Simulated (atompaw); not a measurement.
**What one change does to a pseudopotential (At (Z = 85), PAW (atompaw))**

At (Z = 85), PAW, made with atompaw 4.2.0.5 (PBE, scalar-relativistic). Core [Xe] 4f14, reference 5d10 6s2 6p5. Waves: 6s (bound): rc 0.90 bohr; 6s channel at 0.4 Ry: rc 0.90 bohr; 6p (bound): rc 2.45 bohr; 6p channel at 4.8 Ry: rc 2.45 bohr; 5d (bound): rc 2.45 bohr; 5d channel at -2.55 Ry: rc 2.45 bohr; 5f channel at 0.3 Ry: rc 1.90 bohr; 5f channel at 2.9 Ry: rc 1.90 bohr. Local part: bessel scheme, radius 2.20 bohr. Core correction: smooth core density matched at 1.85 bohr. Augmentation charge: besselshape compensation charge, radius 2.30 bohr; PAW radius 2.45 bohr; waves and projectors: custom polynom2 7 10 vanderbiltortho.

All-electron outer shells of the reference configuration (PBE, scalar-relativistic, ld1.x):

```tsv
shell	level (eV)	outermost node (bohr)	outermost maximum (bohr)
5s	-186.52	0.43	0.74
5p	-116.83	0.46	0.82
5d	-39.62	0.49	0.97
6s	-19.37	0.93	1.70
6p	-6.67	1.07	2.19
```

Change: all radii scaled by about 1.09 (s 0.98, p 2.66, d 2.66, f 2.06 bohr); local potential bessel scheme, radius 2.38 bohr; augmentation besselshape compensation charge, radius 2.48 bohr; PAW radius 2.66 bohr; waves and projectors: custom polynom2 7 10 vanderbiltortho; core correction smooth core density matched at 2.00 bohr.

Cutoffs: the cutoffs (Ry, on a coarse ladder) from which the occupation-weighted sum of valence levels, in a spherical-Bessel basis at the reference potential, stays within 10 and 1 mRy of its value at 400 Ry; they do not see the model core or the augmentation charge, which bear on the density cutoff.

**Question.** What does the change do?

**Answer.** The potential gets harder (50 Ry and 90 Ry → 50 Ry and 260 Ry); both files keep a bound ghost (s).

| quantity | base | changed |
| --- | --- | --- |
| cutoff, loose | 50 Ry | 50 Ry |
| cutoff, tight | 90 Ry | 260 Ry |
| loose cutoff by channel (10 mRy a level) | s 30 Ry, p 10 Ry, d 18 Ry | s 30 Ry, p 10 Ry, d 12 Ry |
| bound ghosts | s | s |
| lowest overlap eigenvalue by channel | s 0.62, p 0.82, d 0.95, f 0.97 | s 0.71, p 0.73, d 0.99, f 0.98 |

Base: The 6s radius (0.90 bohr) lies inside the outermost node of the all-electron wave (0.93 bohr), which a nodeless pseudo-wave cannot match soundly. A true bound ghost makes a file unfit for plane-wave use even where its test errors are small: the radial tests pick states by their node count and pass the ghost by. The cutoffs see the waves, projectors and local potential, not the compensation charge or the core.

Run times: two timed runs behind this took 17 s of wall time each, on one thread (processor not recorded).
